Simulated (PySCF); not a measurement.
C2H7GeN, neutral, multiplicity 1. Atoms are numbered in the order given.

```xyz
11

Ge     0.0386     1.0566     0.0000
H     -1.5581     1.1915     0.0000
N     -0.0128    -0.7720     0.0000
C      1.2213    -1.5236     0.0000
C     -1.1830    -1.6168     0.0000
H      1.2966    -2.1764    -0.8900
H      1.2966    -2.1764     0.8900
H      2.0869    -0.8449     0.0000
H     -1.2009    -2.2755     0.8893
H     -1.2009    -2.2755    -0.8893
H     -2.0958    -1.0082     0.0000
```

The structure is a stationary point at PBE0-D3(BJ)/def2-SVP. The structure was generated by enumeration; whether it is a known compound was not checked.

Method: ωB97X/def2-TZVP (PySCF).

ESP charges are fitted to the potential on shells at 1.4 to 2.0 van der Waals radii. Atomic charges (e):

| atom | Löwdin | IAO | meta-Löwdin | ESP fit | Mulliken |
|---|---|---|---|---|---|
| Ge1 | 0.22 | 0.31 | 0.24 | -0.10 | 0.09 |
| H2 | -0.10 | -0.15 | -0.12 | -0.05 | -0.08 |
| N3 | -0.10 | -0.38 | -0.31 | 0.28 | -0.23 |
| C4 | -0.35 | -0.29 | -0.22 | -0.43 | -0.25 |
| C5 | -0.34 | -0.29 | -0.22 | -0.27 | -0.23 |
| H6 | 0.11 | 0.13 | 0.10 | 0.12 | 0.11 |
| H7 | 0.11 | 0.13 | 0.10 | 0.12 | 0.11 |
| H8 | 0.11 | 0.14 | 0.11 | 0.11 | 0.13 |
| H9 | 0.11 | 0.13 | 0.10 | 0.07 | 0.11 |
| H10 | 0.11 | 0.13 | 0.10 | 0.07 | 0.11 |
| H11 | 0.11 | 0.15 | 0.12 | 0.08 | 0.12 |
